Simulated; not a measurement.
One change: `F[Si]1([SiH3])CS1` becomes `O[Si]1(F)CS1`.

PBE0-D4/def2-TZVP geometries, multiplicity 1. Each molecule was computed in one conformer, which needn't be the lowest.

```
                                          property  `F[Si]1([SiH3])CS1`
                HOMO energy (PBE0/def2-TZVPP) / eV                -7.22
             LUMO energy (ωB97M-V/def2-TZVPP) / eV                 1.16
             HOMO–LUMO gap (B3LYP/def2-TZVPP) / eV                 6.16
size of the dipole moment (ωB97M-V/def2-TZVPP) / D                 1.97
    size of the dipole moment (PBE/def2-TZVPP) / D                 1.79
              HOMO–LUMO gap (PBE0/def2-TZVPP) / eV                 6.58
```

Task: Give the same properties after the change, and the shifts. (Best estimate.)

Result: The calculation gave: 
```json
{"property": "HOMO energy (PBE0/def2-TZVPP) / eV", "`O[Si]1(F)CS1`": "-7.41", "shift": "-0.19"}
{"property": "LUMO energy (ωB97M-V/def2-TZVPP) / eV", "`O[Si]1(F)CS1`": "1.52", "shift": "0.36"}
{"property": "HOMO–LUMO gap (B3LYP/def2-TZVPP) / eV", "`O[Si]1(F)CS1`": "6.51", "shift": "0.35"}
{"property": "size of the dipole moment (ωB97M-V/def2-TZVPP) / D", "`O[Si]1(F)CS1`": "2.12", "shift": "0.15"}
{"property": "size of the dipole moment (PBE/def2-TZVPP) / D", "`O[Si]1(F)CS1`": "2.08", "shift": "0.29"}
{"property": "HOMO–LUMO gap (PBE0/def2-TZVPP) / eV", "`O[Si]1(F)CS1`": "7.06", "shift": "0.48"}
```

With PBE0 the HOMO falls by 0.19 eV and the LUMO rises by 0.29 eV, so the gap widens by about 0.48 eV. PBE moves the HOMO by -0.12 eV and ωB97M-V by -0.23 eV. The zero-point energy changes by -27.9 kJ/mol with -6 modes. Dipoles are sizes alone; their direction can turn.

B3LYP here is the variant with VWN-RPA as its local correlation; programs differ in this.

Positive LUMOs are unbound, so they and the gaps depend on the basis.

Wall times of runs on species here (8 to 10 atoms): PBE0-D4/def2-TZVPP single point (2 runs), 2.2 to 3.9 s each; wB97M-V/def2-TZVPP single point (2 runs), 7 to 16 s each; B97M-V/def2-TZVPP single point (2 runs), 11 to 13 s each; PBE0-D4/def2-TZVP relaxation (2 runs), 21 to 43 s each; PBE0-D4/def2-TZVP vibrational analysis (2 runs), 2.7 to 4.1 min each. They ran on 2 to 4 threads of Arm Neoverse V2 or Intel Xeon 6975P-C (where recorded). Some hosts were shared, so the times are rough. The program was a development build.
